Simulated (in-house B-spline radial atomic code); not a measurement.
Ionisation energies along the 42-electron series, configuration [Kr] 4d6, as differences of self-consistent energies. Dirac energy differences include first-order Breit, QED and recoil terms. NIST's values go from ground level to ground level; the uncertainty of those that are theory runs from under 0.1 % in few-electron ions to several per cent in heavy many-electron ones. Computed with a B-spline radial code for spherical atoms: Dirac-Hartree-Fock, average of the configuration, finite nuclei.

```
  ion  configuration after  ionisation energy (eV)  IE/(q+1)² (eV)  Breit and QED recoil part (eV)  tabulated value (eV)    tabulated kind  computed minus tabulated (eV)
At43+             [Kr] 4d5                  2217.9          1.1456                         -1.3629                  2203  tabulated theory                             15
Rn44+             [Kr] 4d5                  2308.5            1.14                         -1.4492                  2293  tabulated theory                             16
Fr45+             [Kr] 4d5                  2400.9          1.1346                          -1.539                  2384  tabulated theory                             17
Ra46+             [Kr] 4d5                  2495.1          1.1295                         -1.6323                  2477  tabulated theory                             18
Ac47+             [Kr] 4d5                  2591.0          1.1246                         -1.7292                  2572  tabulated theory                             19
Th48+             [Kr] 4d5                  2688.8          1.1198                         -1.8297                  2669  tabulated theory                             20
Pa49+             [Kr] 4d5                  2788.3          1.1153                          -1.934                  2766  tabulated theory                             22
 U50+             [Kr] 4d5                  2889.6           1.111                          -2.042                  2867  tabulated theory                             23
Np51+             [Kr] 4d5                  2992.7          1.1068                         -2.1539                  2969  tabulated theory                             24
Pu52+             [Kr] 4d5                  3097.6          1.1027                         -2.2697                  3072  tabulated theory                             26
Am53+             [Kr] 4d5                  3204.3          1.0989                         -2.3895                  3178  tabulated theory                             26
Cm54+             [Kr] 4d5                  3312.8          1.0951                         -2.5133                  3284  tabulated theory                             29
Bk55+             [Kr] 4d5                       ?               ?                               ?                     ?  tabulated theory                              ?
Cf56+             [Kr] 4d5                       ?               ?                               ?                     ?  tabulated theory                              ?
Es57+             [Kr] 4d5                       ?               ?                               ?                     ?  tabulated theory                              ?
Fm58+             [Kr] 4d5                  3764.8          1.0815                         -3.0507                  3730  tabulated theory                             35
Md59+             [Kr] 4d5                  3882.4          1.0784                          -3.196                  3845  tabulated theory                             37
No60+             [Kr] 4d5                  4001.8          1.0755                         -3.3457                  3962  tabulated theory                             40
Lr61+             [Kr] 4d5                  4122.9          1.0726                            -3.5                  4082  tabulated theory                             41
Rf62+             [Kr] 4d5                  4245.9          1.0698                          -3.659                  4203  tabulated theory                             43
```

Problem. Fill in the row of Bk55+.

Solution. ionisation energy (eV): 3423.1; IE/(q+1)² (eV): 1.0915; Breit and QED recoil part (eV): -2.6412; tabulated value (eV): 3393; computed minus tabulated (eV): 30.

Problem. Fill in the row of Cf56+.

Solution. ionisation energy (eV): 3535.2; IE/(q+1)² (eV): 1.0881; Breit and QED recoil part (eV): -2.7734; tabulated value (eV): 3503; computed minus tabulated (eV): 32.

Problem. Fill in the row of Es57+.

Solution. ionisation energy (eV): 3649.1; IE/(q+1)² (eV): 1.0848; Breit and QED recoil part (eV): -2.9099; tabulated value (eV): 3616; computed minus tabulated (eV): 33.

Where a p, d or f electron is removed, the computed value is a mean over both j, so part of the spin-orbit splitting enters the gap to the tabulated one, beside averaging over terms, missing correlation and the tabulated value's own uncertainty.

Timing: 40 timed runs behind this needed 0.41 to 1.1 s of wall time each (median 0.68 s), on one thread (processor not recorded).
